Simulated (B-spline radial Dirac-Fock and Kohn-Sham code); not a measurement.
Auger decay of the M5 hole in At⁵⁺

System: astatine as At⁵⁺ in the configuration [Xe] 4f14 5d10 6s2, inside a Watson sphere of charge -5 and radius 3 Å (a model of the Madelung potential; inside it an electron's potential energy is raised by 24.0 eV).

These are calculated numbers from a radial B-spline solver; the model is independent-particle radiative and Coulomb Auger rates from relativistic LDA hole-state orbitals, with Dirac-Fock energies. Kinetic energies are configuration averages from the vacuum level; the two-hole energies are estimated from single-hole states.

```tsv
transition	kinetic energy (eV)	width (meV)	share (%)
M5-N1N5	1154.4	102	3.5
M5-N2N5	1293.3	104	3.6
M5-N3N5	1444.6	155	5.4
M5-N1N7	1457.6	48.5	1.7
M5-N2N7	1597.3	27.2	0.9
M5-N4N5	1668.4	220	7.6
M5-N5N5	1696.6	244	8.5
M5-N4N7	1972.7	124	4.3
M5-N5N6	1994.3	194	6.7
M5-N5N7	2002.7	311	10.8
M5-N5O3	2096.9	31.4	1.1
M5-N5O4	2176.3	32.9	1.1
M5-N5O5	2180.9	62.8	2.2
M5-N6N7	2298.3	516	17.9
M5-N7N7	2305.4	353	12.3
M5-N7O5	2485.3	37.3	1.3
```

The listed channels hold 89 % of the non-radiative rate. Summed by principal shells, of 2.88 eV in all: MNN 87.3 %, MNO 11.9 %, MOO 0.6 %, MNP 0.2 %.
